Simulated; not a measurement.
Reactions of `C[O][GaH][SH]`.

Calculated with an electronic-structure code (gas phase, PBE0-D4/def2-TZVP geometries, no zero-point term in ΔE). CBS: MP2 limit from def2 TZ/QZ plus the TZ coupled-cluster correction, frozen cores. This one scheme is used for every species. Functionals use def2-TZVPP. def2 core potentials past Kr. For Br, Ga, In outer-core shells are correlated without core-valence functions, which leaves a few kJ/mol of doubt a bond. Scalar relativity is left out up to krypton. One conformer a species, not always the lowest.

| reaction | CCSD(T)/CBS(def2) (kJ/mol) |
| --- | --- |
| `C[O][GaH][SH]` + H–F → `[F][GaH][SH]` + CH₃OH | -26 |
| `C[O][GaH][SH]` + `COB(Br)OC` → `C[O][GaH][O]C` + `COB(S)Br` | 102 |
| `C[O][GaH][SH]` + `[NH2][In]([Cl])[O][SiH3]` → `C[O][Ga]([SH])[O][SiH3]` + `[NH2][InH][Cl]` | -28 |
| `C[O][GaH][SH]` + CH₄ → `C[O][GaH][CH3]` + H₂S | ? |
| `C[O][GaH][SH]` + HCl → `[SH][GaH][Cl]` + CH₃OH | -61 |
| `C[O][GaH][SH]` + `CO[CH2][AlH][CH3]` → `C[O][Ga]([SH])[O]C` + `[CH3][AlH][CH3]` | ? |
| `C[O][GaH][SH]` → `[SH][GaH2]` + `C=O` | 167 |
| `C[O][GaH][SH]` + `O[SiH3]` → `[SiH3][O][GaH][SH]` + CH₃OH | -21 |
| `C[O][GaH][SH]` + `[CH3][Al]([CH3])[F]` → `[CH3][GaH][SH]` + `C[O][Al]([CH3])[F]` | ? |
| `C[O][GaH][SH]` + H₂O → `C[O][GaH][OH]` + H₂S | 34 |

Fill in the missing values. (Best estimate.)

The program gave: `C[O][GaH][SH]` + CH₄ → `C[O][GaH][CH3]` + H₂S: +106.9 kJ/mol; `C[O][GaH][SH]` + `CO[CH2][AlH][CH3]` → `C[O][Ga]([SH])[O]C` + `[CH3][AlH][CH3]`: -155.0 kJ/mol; `C[O][GaH][SH]` + `[CH3][Al]([CH3])[F]` → `[CH3][GaH][SH]` + `C[O][Al]([CH3])[F]`: -73.0 kJ/mol.

Largest T1 diagnostic: 0.015, for `C=O`.

Wall times of runs on species here (2 to 14 atoms): PBE0-D4/def2-TZVPP single point (27 runs), 0.15 to 4.5 s each on 2 to 4 threads, plus one NVIDIA H100 GPU for 3 of the runs; PBE0-D4/def2-TZVP vibrational analysis (25 runs), 0.8 s to 3.9 min each on 2 to 4 threads, plus one NVIDIA H100 GPU for 3 of the runs. They ran on various AMD EPYC and Arm Neoverse processors (where recorded). Some hosts and some GPUs were shared with other jobs. The program was a development build.
